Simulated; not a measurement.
Consider the ligand exchange at a B–O bond: `COB(N)N` + HCl → `NB(N)Cl` + CH₃OH.

Computed with an electronic-structure code on PBE0-D4/def2-TZVP structures; ΔE is electronic, products minus reactants. CBS: MP2 limit from def2 TZ/QZ plus the TZ coupled-cluster correction, frozen cores. This one scheme is used for every species. Functionals use def2-TZVPP. B3LYP here is the variant with VWN-RPA as its local correlation; programs differ in this. One conformer a species, not always the lowest.

CCSD(T)/CBS gives +0.17 eV.

(1) Another level gave +0.18 eV. Which?
A. CAM-B3LYP-D4/def2-TZVPP
B. B3LYP-D4/def2-TZVPP
C. PBE-D4/def2-TZVPP
D. revPBE/def2-TZVPP

Largest T1 diagnostic among the species: 0.010.

Answers

(1) B. B3LYP-D4 0.18, PBE-D4 0.10, revPBE 0.04, CAM-B3LYP-D4 0.22 eV.

At CCSD(T), def2-SVP lies +0.05 eV from the extrapolated value and def2-TZVPP +0.03 eV. From BLYP to BHLYP (50 % exact exchange), in def2-TZVPP and without D4, ΔE moves by +0.06 eV. Leaving LDA and LC-ωPBE aside and taking each functional with its dispersion term where it has one, the values, not all of them listed here, spread over 0.13 eV, from revPBE-D4 to CAM-B3LYP-D4. LDA lies +0.13 eV from PBE without D4.

CCSD(T)/CBS has its own doubt, a few kJ/mol and more with outer-core shells, so smaller differences from it don't rank the levels.

Wall-clock times of runs on species here (2 to 12 atoms): CCSD(T)/def2-SVP single point (4 runs), 0.1 to 4.4 s each; PBE0-D4/def2-TZVP vibrational analysis (4 runs), 1.5 s to 1.8 min each. They ran on 2 to 4 threads of Arm Neoverse V2 (where recorded). Some hosts were shared, so the times are rough. The program was a development build.
